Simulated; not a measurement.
Input:

```yaml
crystal:
  periodic: [false, false, false]
  atoms:
    - { symbol: B, position_ang: [0.03295, -0.016437, -0.349854] }
    - { symbol: H, position_ang: [0.040699, -0.031055, 2.042904] }
    - { symbol: Cl, position_ang: [1.556792, 0.007883, -1.182802] }
    - { symbol: F, position_ang: [-1.1073, 0.012885, -0.952811] }
    - { symbol: F, position_ang: [-0.055441, 0.026723, 2.952564] }
magnetization:
  spin_polarized: true
  initial_magnetization: 1
basis:
  gaussian: { orbitals: "6-31G*" }
hamiltonian:
  xc: hf
relax:
  f_tol: 0.03
  max_steps: 50
```

Command:

```bash
$ dft run input.yaml --threads 1 --pin off --max-ram 2048MiB --backend cpu --events-out ev --progress --plain --runs-dir out
```

Hardware: 1 thread of Arm Neoverse N1, on a shared host.

Question: Roughly how long does this run take, and how much memory?

Answer: 90 s, with a peak of 0.12 GiB, for 50 ionic steps.
